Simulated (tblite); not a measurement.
Compound: C5H3N3S.
Bonds: C1–C2 (triple), C2–C3, C3–N4 (aromatic), N4–S5 (aromatic), S5–C6 (aromatic), C6–N7, N7–C8 (double), C6–N9 (aromatic), C3–N9 (aromatic). Hydrogens: H10 on C1; H11, H12 on C8.

Computed with GFN2-xTB (tblite), gas phase: Langevin dynamics at 300 K from the optimised GFN2-xTB geometry, time step 0.5 fs, friction 0.01 fs⁻¹, 2000 steps. The instantaneous temperature is 2·E(kin)/(3Nk) with all 3N coordinates.

| t (fs) | T (K) | E(pot) above start (eV) | C1≡C2 (Å) | C2–C3 (Å) | C3–N4 (Å) | N4–S5 (Å) | S5–C6 (Å) | C1–H10 (Å) | S5–C6–N7–C8 (°) |
| --- | --- | --- | --- | --- | --- | --- | --- | --- | --- |
| 0 | 262 | 0.000 | 1.200 | 1.410 | 1.314 | 1.623 | 1.772 | 1.049 | 136 |
| 50 | 272 | 0.313 | 1.227 | 1.441 | 1.316 | 1.619 | 1.736 | 1.090 | 133 |
| 100 | 196 | 0.312 | 1.176 | 1.387 | 1.297 | 1.625 | 1.770 | 1.061 | 125 |
| 150 | 264 | 0.232 | 1.215 | 1.403 | 1.320 | 1.604 | 1.778 | 1.080 | 108 |
| 200 | 148 | 0.262 | 1.189 | 1.385 | 1.291 | 1.670 | 1.724 | 1.032 | 94 |
| 250 | 190 | 0.304 | 1.197 | 1.422 | 1.303 | 1.623 | 1.773 | 1.032 | 83 |
| 300 | 294 | 0.323 | 1.201 | 1.389 | 1.285 | 1.619 | 1.803 | 1.052 | 75 |
| 350 | 269 | 0.286 | 1.196 | 1.423 | 1.288 | 1.622 | 1.789 | 1.069 | 93 |
| 400 | 316 | 0.330 | 1.201 | 1.397 | 1.285 | 1.618 | 1.817 | 1.063 | 111 |
| 450 | 416 | 0.244 | 1.212 | 1.412 | 1.313 | 1.603 | 1.772 | 1.060 | 114 |
| 500 | 380 | 0.358 | 1.191 | 1.450 | 1.269 | 1.690 | 1.767 | 1.042 | 120 |
| 550 | 321 | 0.537 | 1.219 | 1.437 | 1.290 | 1.678 | 1.731 | 1.039 | 111 |
| 600 | 386 | 0.462 | 1.198 | 1.377 | 1.305 | 1.648 | 1.818 | 1.049 | 95 |
| 650 | 475 | 0.493 | 1.201 | 1.402 | 1.342 | 1.595 | 1.820 | 1.064 | 96 |
| 700 | 235 | 0.634 | 1.204 | 1.431 | 1.338 | 1.654 | 1.754 | 1.051 | 53 |
| 750 | 255 | 0.566 | 1.236 | 1.429 | 1.308 | 1.603 | 1.971 | 1.047 | 76 |
| 800 | 273 | 0.448 | 1.186 | 1.430 | 1.331 | 1.636 | 1.831 | 1.015 | 79 |
| 850 | 200 | 0.423 | 1.230 | 1.396 | 1.344 | 1.622 | 1.841 | 1.019 | 59 |
| 900 | 246 | 0.414 | 1.215 | 1.421 | 1.354 | 1.611 | 1.717 | 1.021 | 44 |
| 950 | 366 | 0.342 | 1.193 | 1.451 | 1.325 | 1.582 | 1.738 | 1.051 | 27 |
| 1000 | 311 | 0.298 | 1.221 | 1.423 | 1.289 | 1.621 | 1.856 | 1.085 | -5 |

Q: From 500 fs on, how do temperature and potential energy compare with equipartition?

A: The mean temperature of these 11 frames is 313 K against the target 300 K, and the mean potential energy 0.45 eV against 30 × kT/2 = 0.39 eV for 30 classical harmonic modes. For 12 atoms in a canonical ensemble the temperature itself scatters by T·√(2/(3N)) = 71 K; here its standard deviation is 78 K. The whole run lasts only 10 friction times of 100 fs, so these averages carry a wide statistical error.

Q: What are the kinetic and total energies of the listed frame with the highest potential energy?

A: The one at 700 fs, 0.634 eV above the start. Its kinetic energy is 3NkT/2 = 0.365 eV at 235 K, so the sum is 1.00 eV; over the listed frames the sum runs from 0.41 to 1.23 eV, since the thermostat adds and removes energy.

Q: How much do the listed bonds fluctuate from 500 fs on?

A: 
| bond | at the start (Å) | mean (Å) | standard deviation (Å) |
| --- | --- | --- | --- |
| C1≡C2 | 1.200 | 1.209 | 0.016 |
| C2–C3 | 1.410 | 1.422 | 0.022 |
| C3–N4 | 1.314 | 1.318 | 0.026 |
| N4–S5 | 1.623 | 1.631 | 0.032 |
| S5–C6 | 1.772 | 1.804 | 0.070 |
| C1–H10 | 1.049 | 1.044 | 0.020 |

The motion is classical and holds no zero-point motion.

What follows is the cost of the whole dynamics run. Hardware: AMD EPYC, one thread, no GPU (shared host). Cost: 55 s wall, 42 s CPU, 0.19 GiB resident at most.
